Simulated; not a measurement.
No CII, configuration 1s1. All-electron calculation, scalar-relativistic Kohn-Sham, r2SCAN, spin-polarised, spherical densities, finite nucleus; open shells are filled with parallel spins first (spin-orbit coupling, left out, can overturn this in heavy ions); meta-GGA in the generalised Kohn-Sham scheme; Fermi nuclear charge, rms radius 5.9 fm (estimated from 0.836 A^(1/3) + 0.57 fm). Program: a radial shooting solver on a logarithmic mesh with Libxc functionals.

Unscreened Slater integrals over Kohn-Sham orbitals (hartree). They are taken over the spin-up orbitals. Empty in this configuration: 2s.

integral,value
"F0(1s,1s)",84.333
"F0(1s,2s)",28.267
"G0(1s,2s)",3.2902
"F0(2s,2s)",19.579

The calculation behind this took 0.03 s of wall time on one thread (processor not recorded).
